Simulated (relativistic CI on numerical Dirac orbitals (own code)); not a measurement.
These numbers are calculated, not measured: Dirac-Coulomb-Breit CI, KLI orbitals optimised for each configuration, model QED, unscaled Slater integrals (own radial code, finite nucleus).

CI space (outside the closed core [Kr] 4d10): 4f¹⁴5s²5p², 4f¹⁴5s5p³, 4f¹⁴5s²5p5d, 4f¹⁴5p⁴, 4f¹⁴5s²5d², 4f¹⁴5s²5p5f, 4f¹⁴5s5p²5d, 4f¹⁴5s²5p5g, 4f¹⁴5s²5f², 4f¹⁴5s5p²5f, 4f¹⁴5p²5d², 4f¹²5s²5p⁴, 4f¹⁴5s²5d5f, 4f¹⁴5s5p²5g, 4f¹⁴5p³5d, 4f¹⁴5s5p5d², 4f¹³5s²5p³, 4f¹⁴5s²5p6s, 4f¹³5s5p⁴, 4f¹⁴5s²5g², 4f¹⁴5s²5d6s, 4f¹⁴5p²5f², 4f¹⁴5s²5p6p, 4f¹⁴5s²5d5g, 4f¹⁴5p³5f, 4f¹⁴5s5p5d5f, 4f¹⁴5s²5f6s, 4f¹⁴5p³6s, 4f¹³5s5p³5d, 4f¹⁴5s5p5d6s, 4f¹³5s²5p5d², 4f¹⁴5s5p²6s, 4f¹³5s²5p²5d, 4f¹⁴5s²5p6d, 4f¹⁴5p²5g², 4f¹⁴5s²6s². Levels of other configurations are missing.

At this charge energies of transitions that change n are usually good to better than 1 %, and those within a shell (Δn = 0) to a few per cent.

Outline of the computed level scheme of Db XLII. Lowest level of each configuration: 4f¹⁴5s²5p² ³P0 at 0.000 eV; 4f¹⁴5s5p³ ³P°2 at 265.195 eV; 4f¹⁴5s²5p5d ³F°2 at 316.115 eV; 4f¹⁴5s5p²5d ³D1 at 412.823 eV; 4f¹⁴5s²5p5f ³G3 at 531.063 eV; 4f¹⁴5p⁴ ³P2 at 545.585 eV; 4f¹³5s²5p³ ³G5 at 550.405 eV.

Some strong electric-dipole decays among the lowest 45 levels: 4f¹⁴5s²5p5d ³D°1 → 4f¹⁴5s²5p² ³P0 (5.3e+12 s⁻¹); 4f¹⁴5s²5p5d ³P°0 → 4f¹⁴5s²5p² ³P1 (3.7e+12 s⁻¹); 4f¹⁴5s²5p5d ³F°3 → 4f¹⁴5s²5p² ¹D2 (3.4e+12 s⁻¹); 4f¹⁴5s²5p5d ³P°1 → 4f¹⁴5s²5p² ³P1 (3.3e+12 s⁻¹); 4f¹⁴5s²5p5d ³D°2 → 4f¹⁴5s²5p² ¹D2 (2.5e+12 s⁻¹); 4f¹⁴5s5p³ ¹D°2 → 4f¹⁴5s²5p² ¹D2 (2.5e+12 s⁻¹); 4f¹⁴5s5p³ ³S°1 → 4f¹⁴5s²5p² ¹D2 (2.0e+12 s⁻¹); 4f¹⁴5s²5p5d ³D°2 → 4f¹⁴5s²5p² ³P1 (1.9e+12 s⁻¹).

LS names give the leading component of a level, which can be under half, so a name can repeat, a term be missing and a line seem to break the LS rules.

Time and hardware: the run behind this needed 5.5 s (wall time) on one thread (processor not recorded).
